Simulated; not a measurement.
Valence configurations of Es I (all share [Rn]). Calculated with a radial shooting solver on a logarithmic mesh with Libxc functionals: scalar-relativistic Kohn-Sham, LDA (Slater exchange, Perdew-Wang correlation), spin-unpolarised, spherical densities, point nucleus. Energies are relative to 5f11 7s2; eigenvalues in eV.

valence               E (eV)    e(5f)   e(6d)   e(7p)   e(7s)
5f11 7s2               0.000   -4.692       -       -  -4.216
5f12 7s1               1.238   -0.488       -       -  -3.281
5f11 6d1 7s1           3.410   -4.599  -0.893       -  -4.309
5f10.5 6d1 7s1.5       4.030   -6.724  -1.304       -  -4.600
5f12 6d1               4.596   -1.456  -0.611       -       -
5f10 6d1 7s2           5.627   -9.141  -1.883       -  -4.962
5f10 6d0.5 7s2 7p0.5   6.092  -10.467  -2.773  -1.612  -5.673
5f10 7s2 7p1           6.803  -11.877       -  -2.016  -6.384
5f9.5 6d0.5 7s2 7p1   11.337  -14.117  -4.264  -2.087  -6.667
5f9 7s2 7p2           20.012  -19.400       -  -2.900  -8.322

NIST lists [Rn] 5f11 7s2 as the ground configuration; this level of theory agrees among the configurations tried. The energies are those of spherical spin-averaged densities, not of single terms.

Run times: 10 timed runs behind this took 0.27 to 1.5 s of wall time each (median 0.29 s), on one thread (processor not recorded).
